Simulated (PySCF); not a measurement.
Löwdin shares of the frontier orbitals

(HGaNMe)3 ring, C3H12Ga3N3.
Cartesian coordinates in Å at the PBE0-D3(BJ)/def2-SVP level; atoms count from 1:
```
atom  x, y, z in Å
Ga1    0.8005    1.5930   -0.5253
H2     1.5131    2.9331   -0.8991
N3     1.6096   -0.0315   -0.8189
C4     2.8988   -0.0630   -1.4967
Ga5    0.8622   -1.6190   -0.2690
H6     1.6276   -2.9722   -0.4354
N7    -0.7906   -1.5497    0.5346
C8    -1.4175   -2.7947    0.9583
Ga9   -1.6630    0.0369    0.8513
H10   -3.0212    0.0718    1.6251
N11   -0.8550    1.5846    0.2738
C12   -1.5457    2.8510    0.4766
H13    2.8028   -0.1692   -2.5937
H14    3.4823    0.8577   -1.3202
H15    3.5281   -0.9028   -1.1535
H16   -0.6739   -3.5528    1.2619
H17   -2.0853   -2.6479    1.8252
H18   -2.0315   -3.2568    0.1625
H19   -0.8411    3.6925    0.5983
H20   -2.1772    2.8392    1.3823
H21   -2.2097    3.1158   -0.3675
```

Level of theory: TDDFT CAM-B3LYP/def2-SVPD, vertical, gas phase, core orbitals frozen in the response in PySCF. Relativistic effects, spin–orbit coupling among them, are left out although an element past zinc is present.

Kohn–Sham orbitals with the atoms that hold most of them (Löwdin shares over 4%, at most four atoms):

| orbital | ε (eV) | atoms |
| --- | --- | --- |
| LUMO+2 | 0.54 | Ga9 26%, Ga5 26%, Ga1 26% |
| LUMO+1 | 0.36 | Ga1 33%, Ga9 29%, N11 7%, H2 7% |
| LUMO | 0.36 | Ga5 41%, Ga9 14%, Ga1 9%, H6 8% |
| HOMO | -7.78 | N11 38%, N3 22%, C12 9%, C4 5% |
| HOMO-1 | -7.78 | N7 39%, N3 20%, C8 9%, Ga5 4% |
| HOMO-2 | -8.96 | N7 17%, N11 17%, N3 17%, Ga9 7% |
| HOMO-3 | -9.26 | N7 20%, Ga5 16%, H6 15%, N3 12% |

Q: How does S1 compare with the orbital gap of 8.13 eV?

A: S1 is at 4.91 eV (f = 0.0000), 3.23 eV below the gap, made of HOMO-1/HOMO→LUMO/LUMO+1 (≥92%). 

Next come S2 at 5.37 eV (f 0.027), HOMO-1/HOMO→LUMO+2 (≥70%); S3 at 5.37 eV (f 0.017), HOMO-1/HOMO→LUMO+2 (≥75%); S4 at 5.44 eV (f 0.157), HOMO-1/HOMO→LUMO/LUMO+1 (≥70%), HOMO-1/HOMO→LUMO+2 (≥9%); S5 at 5.45 eV (f 0.165), HOMO-1/HOMO→LUMO/LUMO+1 (≥73%).

Orbitals of the list HOMO-3 to LUMO+2 that lie within 0.01 eV of each other are written together with a slash and their weights summed (≥ marks a lower bound); for degenerate orbitals outside that list single weights are arbitrary.

The run took 3.4 min wall, 7.2 min CPU (grids of density and orbitals included) on 2 threads, Intel Xeon Platinum 8259CL at 2.50 GHz (x86_64), shared host with 96 logical CPUs at a one-minute load of 50, and the process peaked at 2.8 GiB of memory.

One conformer stands for the species.
